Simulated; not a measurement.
Question: Predict a relaxed structure of Cu(CNMe)(SH) (C₂H₄CuNS), charge 0, singlet, at PBE0-D4/def2-SVP.

Answer: 
```xyz
9

C     0.236    0.172   -0.128
C    -2.139   -0.785    0.114
Cu    1.927    0.865   -0.318
N    -0.840   -0.263   -0.015
S     3.887    1.708   -0.591
H    -2.763   -0.444   -0.725
H    -2.590   -0.443    1.057
H    -2.105   -1.884    0.111
H     4.388    1.074    0.495
```
The metal has 2 neighbours: C 1.84 Å, S 2.15 Å. This is one stationary point.

Another isomer (singlet) lies 0.59 eV lower at PBE0-D4/def2-TZVP; other spin states weren't run for this one.

The PBE0-D4/def2-SVP relaxation behind this (9 atoms in its input) needed 10 s (wall time) on 2 threads of AMD EPYC 9R45. The host was shared, and the program was a development build.
